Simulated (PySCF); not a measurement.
Structure problem from calculated spectra and properties.

Elements present: Al, As, C and H. Monoisotopic mass: 149.9970 u.

| Property | Result |
| --- | --- |
| 13C NMR | chemical shifts (computed TMS as zero) by class: 23.9 (1 C), 22.5 (1 C), 16.0 (1 C) ppm [GIAO PBE0/pcSseg-1] |
| Dipole | 4.80 D [B3LYP/def2-SVPD] |
| NMR, other nuclei | isotropic shieldings of nuclei other than C and H, by class: 445 (1 Al), 1586 (1 As) ppm [GIAO PBE0/pcSseg-1] |
| XPS | C1s 290.7, C1s 291.1, C1s 291.2, Al1s 1565.3 eV [ΔSCF SCAN, pcX-2 on the ionised atom, pcseg-1 elsewhere, spin-free X2C] |
| Polarisability | 106.0 au [B3LYP/def2-SVPD] |
| 1H NMR | chemical shifts (computed TMS as zero) by class: 4.02 (3 H), 3.85 (2 H), 1.85 (2 H), 1.55 (2 H), 1.28 (3 H) ppm [GIAO PBE0/pcSseg-1] |
| UV, strongest line | among the 10 lowest singlet transitions: S9 at 7.05 eV (176 nm, f = 0.198) [TDDFT B3LYP/def2-SVPD] |
| Rotational structure | rotational constants A, B, C: 2.841, 1.550, 1.082 GHz [PBE0-D3(BJ)/def2-SVP] |

Gas-phase values; electronic properties from PySCF, density fitting. Levels stand in brackets. Isolated species at its PBE0-D3(BJ)/def2-SVP geometry (one conformer only). The calculation (core ionisation apart) is non-relativistic and has no spin–orbit coupling, an omission that weighs most on arsenic. NMR classes are plain means over equivalent atoms (diastereotopic ones count apart unless rotation or inversion swaps them), as if these changed places fast.

**Question.** Which formula fits the mass and the elements?

**Answer.** C3H12AlAs (calculated 149.9970). No other formula that holds each of these elements comes within 0.0003 u with a fitting electron parity and a possible valence count.

**Question.** Give a SMILES that accounts for the data.

**Answer.** Numbering: `[CH3:1][CH2:2][CH2:3][AsH2+:4][AlH3-:5]`. 3 carbons fall into 3 classes; from least to most shielded: chain CH2 carbon [C2] (23.9 ppm), chain CH2 carbon [C3] (22.5 ppm), methyl carbon [C1] (16.0 ppm). Hydrogen classes from least to most shielded: 3 H on an aluminium bonded to As and 3 H, Al5 (4.02 ppm), 2 H on an arsenic bonded to Al, C and 2 H, As4 (3.85 ppm), 2 H on a chain CH2 carbon, C3 (1.85 ppm, a mean of values up to 0.9 ppm apart in this geometry), 2 H on a chain CH2 carbon, C2 (1.55 ppm, a mean of values up to 0.6 ppm apart in this geometry), 3 H on a methyl carbon, C1 (1.28 ppm, a mean of values up to 0.9 ppm apart in this geometry). The other shieldings belong to: 445 ppm, aluminium bonded to As and 3 H [Al5]; 1586 ppm, arsenic bonded to Al, C and 2 H [As4]. The core levels belong to: C1s 290.7 eV, methyl carbon [C1]; C1s 291.1 eV, chain CH2 carbon [C3]; C1s 291.2 eV, chain CH2 carbon [C2]; Al1s 1565.3 eV, aluminium bonded to As and 3 H [Al5]. No core level of As was computed. The optimised geometry has point group C1 and is an asymmetric top. Structure: `CCC[AsH2+][AlH3-]`. Computed isomers that give other values at the same levels: `CC[CH2][AlH2-][AsH3+]` (13C chemical shifts (computed TMS as zero) by class: 22.7 (1 C), 21.1 (1 C), 10.9 (1 C) ppm); `C[CH](C)[AlH2-][AsH3+]` (13C chemical shifts (computed TMS as zero) by class: 23.1 (2 C), 9.5 (1 C) ppm); `CC(C)[AsH2+][AlH3-]` (13C chemical shifts (computed TMS as zero) by class: 27.5 (1 C), 24.7 (2 C) ppm). The assignments are read from this structure; whether some other isomer fits the data as well wasn't checked. NMR values of atoms bound to As lack the spin–orbit term that these neighbours bring.

Conformer computed: `[CH3:1][CH2:2][CH2:3][AsH2+:4][AlH3-:5]`: C1–C2–C3–As4 -64°, C2–C3–As4–Al5 69°.

Timing: 7 timed runs behind this (inputs of 17 atoms) took 23 s to 4.8 min of wall time each (median 48 s), on one thread of Arm Neoverse N1 or Arm Neoverse V2 (where recorded). Of these: PBE0/pcSseg-1 NMR shielding (4 runs), 23 to 48 s each; PBE0-D3(BJ)/def2-SVP geometry optimisation, 2.9 min; TDDFT B3LYP/def2-SVPD, 4.8 min. Each time covers all that its run computed. Some hosts were shared with other jobs.
